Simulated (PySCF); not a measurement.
**U⁵⁵⁺: ionisation energy**

U⁵⁵⁺ [Kr] 4d1 [4d3/2^1, M_J = 3/2] → U⁵⁶⁺ [Kr], as a difference of total energies. Calculation: PySCF 2.14, in an even-tempered Gaussian basis (16 s from 8.9 bohr⁻², ratio 2.8; 14 p from 12 bohr⁻², ratio 2.8; 9 d from 12 bohr⁻², ratio 2.8; 3 f from 41 bohr⁻², ratio 3); the two-component X2C-1e Hamiltonian. Correlated levels: [Ar] 3d10 frozen; the 96 highest virtual spinors dropped. "Screened" scales the spin-orbit matrix elements by Boettger's factors to mimic the two-electron term; Breit and QED terms are absent.

```
                    method  ionisation energy (eV)
           GHF (spin-free)                  3266.1
          GMP2 (spin-free)                  3265.9
 GHF (screened spin-orbit)                  3302.2
GMP2 (screened spin-orbit)                  3302.1
```

Breit and QED terms and the two-electron picture change are absent.

The spin-free rows lack the spin-orbit shift.

For comparison: 3301 ± 5 eV (theoretical estimate listed by NIST; NIST Atomic Spectra Database, ionization energies).
